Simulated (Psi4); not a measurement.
A dimer, F2 ··· H6Si2 (SMILES FF and [SiH3][SiH3]); the first 2 atoms form monomer A.

```
10

F      0.6982     0.0000     0.0000
F     -0.6982     0.0000     0.0000
Si     1.3634    -4.1400     1.6904
Si     2.2273    -2.7403     3.3609
H      0.1036    -4.7734     2.1506
H      2.3377    -5.2083     1.3596
H      1.0801    -3.3598     0.4611
H      2.5105    -3.5205     4.5902
H      1.2529    -1.6720     3.6916
H      3.4871    -2.1069     2.9008
```

### Question
What interaction energy does SAPT0/jun-cc-pVDZ, frozen core in Psi4 give, and which attractive term is the largest?

### Answer
Total -0.52 kJ/mol: electrostatics -0.15, exchange 0.41, induction -0.02, dispersion -0.76. The most attractive term is dispersion.
